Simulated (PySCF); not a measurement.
**A small calculation by hand: oscillator strength and radiative lifetime**

C₆H₆O, SMILES C1(C)=C(C#C)OC1.

The structure is a stationary point at r2SCAN-D4/def2-SVP. The structure was generated by enumeration, and PubChem lists no compound with its InChIKey, so it may never have been made.

PySCF 2.14.0 with TDDFT-PBE0/def2-SVPD puts the first singlet state with f over 0.02 at 4.94 eV (vertical), with the transition dipole (0.404, 1.453, 0.000) in atomic units.

**Question.** Find the oscillator strength, the wavelength and the radiative lifetime that this transition would have in vacuum if emission retraced absorption.

**Answer.** 
|μ|² = 2.2744 au, so |μ| = 3.83 D. ΔE = 4.94/27.211 = 0.1815 hartree. f = (2/3) ΔE |μ|² = 0.275 (the program prints 0.275).
λ = 1239.84/4.94 = 251 nm; ν = 39844 cm⁻¹.
Einstein's coefficient A = 0.6670 ν² f s⁻¹ (ν in cm⁻¹) = 2.9e8 s⁻¹, so τ = 1/A = 3.4 ns. This state is S2; the lower singlet has f = 0.000. The figure is the radiative limit of this one transition; relaxation, internal conversion, crossing to triplets and a medium change what is measured.
